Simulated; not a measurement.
Start from `[CH3][Ta]([NH2])(=[O])[Cl]` and change one element to get `[CH3][Ta]([NH2])(=[S])[Cl]`.

PBE0-D4/def2-TZVP geometries, multiplicity 1. Each molecule was computed in one conformer, which needn't be the lowest.

Elements past krypton have def2 core potentials.

| property | `[CH3][Ta]([NH2])(=[O])[Cl]` |
| --- | --- |
| HOMO–LUMO gap (PBE/def2-TZVPP) / eV | 4.61 |
| size of the dipole moment (PBE/def2-TZVPP) / D | 3.54 |
| LUMO energy (B3LYP/def2-TZVPP) / eV | -1.75 |
| HOMO energy (PBE0/def2-TZVPP) / eV | -8.36 |
| HOMO energy (PBE/def2-TZVPP) / eV | -6.97 |
| zero-point energy (PBE0-D4/def2-TZVP) / kJ/mol | 169.9 |

(1) What does the change do to each property? (Estimate.)

## Answers

(1) Computed: 
| property | `[CH3][Ta]([NH2])(=[S])[Cl]` | shift |
| --- | --- | --- |
| HOMO–LUMO gap (PBE/def2-TZVPP) / eV | 3.66 | -0.95 |
| size of the dipole moment (PBE/def2-TZVPP) / D | 3.66 | 0.12 |
| LUMO energy (B3LYP/def2-TZVPP) / eV | -2.14 | -0.39 |
| HOMO energy (PBE0/def2-TZVPP) / eV | -7.57 | 0.79 |
| HOMO energy (PBE/def2-TZVPP) / eV | -6.42 | 0.55 |
| zero-point energy (PBE0-D4/def2-TZVP) / kJ/mol | 166.1 | -3.8 |

With PBE0 the HOMO rises by 0.79 eV and the LUMO falls by 0.43 eV, so the gap narrows by about 1.22 eV. PBE moves the HOMO by 0.55 eV and ωB97M-V by 1.04 eV. Dipoles are sizes alone; their direction can turn.

B3LYP here is the variant with VWN-RPA as its local correlation; programs differ in this.

Wall-clock times of runs on species here (10 atoms): PBE0-D4/def2-TZVPP single point (2 runs), 5.5 to 22 s each on 2 to 4 threads, plus one NVIDIA H100 GPU for one of the runs; PBE0-D4/def2-TZVP vibrational analysis (2 runs), 3.3 min each on 2 to 4 threads, plus one NVIDIA H100 GPU for one of the runs. The processor was AMD EPYC 7R13 (where recorded). Some hosts and some GPUs were shared, and the program was a development build.
